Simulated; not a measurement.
`CC[Si](N)(O)F` → `CCN` + `O[Si]F`  (silylene formation by 1,1-elimination)

Gas-phase electronic energies from the program, PBE0-D4/def2-TZVP geometries. CBS: MP2 limit from def2 TZ/QZ plus the TZ coupled-cluster correction, frozen cores. This one scheme is used for every species. DFT in def2-TZVPP. B3LYP here is the variant with VWN-RPA as its local correlation; programs differ in this. One conformer a species, not always the lowest.

`CC[Si](N)(O)F`:

```xyz
14

C     0.450   -0.781    1.687
C     0.719    0.411    0.771
Si   -0.477    0.561   -0.635
N    -0.609   -0.748   -1.718
O    -0.060    1.921   -1.440
F    -1.952    0.677   -0.018
H    -0.541   -0.717    2.141
H     0.496   -1.724    1.135
H     1.181   -0.839    2.497
H     1.729    0.351    0.349
H     0.690    1.347    1.339
H     0.163   -1.054   -2.286
H    -1.273   -1.487   -1.556
H    -0.516    2.083   -2.267
```

`CCN`:

Cartesian coordinates in Å:
```
C -0.111 0.963 0.460
C 0.428 -0.440 0.220
N -0.164 -1.161 -0.895
H 0.382 1.440 1.313
H -1.185 0.939 0.664
H 0.048 1.598 -0.416
H 0.289 -1.046 1.121
H 1.509 -0.395 0.053
H -0.031 -0.646 -1.757
H -1.165 -1.251 -0.764
```

`O[Si]F`:

Cartesian coordinates in Å:
```
O -0.550 -0.068 -0.815
Si -0.624 0.363 0.763
F 0.897 0.089 1.246
H 0.277 -0.384 -1.194
```

```csv
level,ΔE (kJ/mol)
B3LYP-D4,274.7
B3LYP,255.2
SCS-MP2/def2-TZVPP,285.8
HF/CBS(def2),280.3
```

Q: What does CCSD(T)/CBS give? (Estimate.)

A: the program gave: +288.1 kJ/mol. The listed levels differ from it by -13.4, -32.9, -2.3, -7.8 kJ/mol.

Largest T1 diagnostic among the species: 0.015.

From PBE to PBE0 (25 % exact exchange), in def2-TZVPP and without D4, ΔE moves by +23.5 kJ/mol. The D4 term adds +19.5 kJ/mol with B3LYP and +10.8 kJ/mol with PBE0; it sums over pairs of atoms, weighted by their polarisabilities, and B3LYP, whose exchange is more repulsive, gets the larger term.

CCSD(T)/CBS has its own doubt, a few kJ/mol and more with outer-core shells, so smaller differences from it don't rank the levels.

Wall-clock times of runs on species here (4 to 14 atoms): PBE0-D4/def2-TZVPP single point (3 runs), 0.9 to 18 s each on 2 threads, plus one NVIDIA H100 GPU for one of the runs; B3LYP-D4/def2-TZVPP single point (3 runs), 1.1 to 15 s each on 2 threads, plus one NVIDIA H100 GPU for one of the runs; CCSD(T)/def2-TZVPP single point (3 runs), 5.5 to 23 s each on 2 threads, plus one NVIDIA H100 GPU for one of the runs; PBE0-D4/def2-TZVP vibrational analysis (2 runs), 25 to 47 s each on 2 threads. The processor was AMD EPYC 7R13 (where recorded). Some hosts and some GPUs were shared, so the times are rough. The program was a development build.
